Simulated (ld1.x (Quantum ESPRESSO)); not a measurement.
Pseudopotential generation for fluorine (F): RRKJ, PBE, scalar-relativistic.

ld1.x (Quantum ESPRESSO) 7.5 input, shortened:

```
&input
   title='F', zed=9., rel=1, dft='PBE', iswitch=3,
   config='[He] 2s2 2p4.5 3d-2'
 /
 &inputp
   pseudotype=2, tm=.false., rho0=0.02, lloc=-1, rcloc=0.90,
   nlcc=.true.
 /
3
2S  1  0   2.00   0.00  0.55  0.55  0.0
2P  2  1   4.50   0.00  1.05  1.05  0.0
3D  3  2  -2.00   0.05  1.00  1.00  0.0
 &test
   configts(1)='2s2 2p4.5'
 /
```

All-electron outer shells of the reference configuration (PBE, scalar-relativistic, ld1.x):

```json
{"shell": "2s", "level (eV)": "-38.21", "outermost node (bohr)": "0.24", "outermost maximum (bohr)": "0.76"}
{"shell": "2p", "level (eV)": "-19.23", "outermost node (bohr)": "–", "outermost maximum (bohr)": "0.70"}
```

**Question.** What does a ghost test show?

**Answer.** No extra level below or beside the all-electron valence levels (s, p, d, f tested).

**Question.** Tests: 2s2 2p5; 2s2 2p4; 2s2 2p3; 2s1 2p6; 2s2 2p1; 2s2 2p5.3; 2s1 2p5. Which has the largest error in its energy relative to the reference configuration, and how large is it?

**Answer.** 2s2 2p1, with +813 meV (all-electron minus pseudo) on +196.67 eV.

The run behind this took 0.7 s of wall time on one thread (processor not recorded).
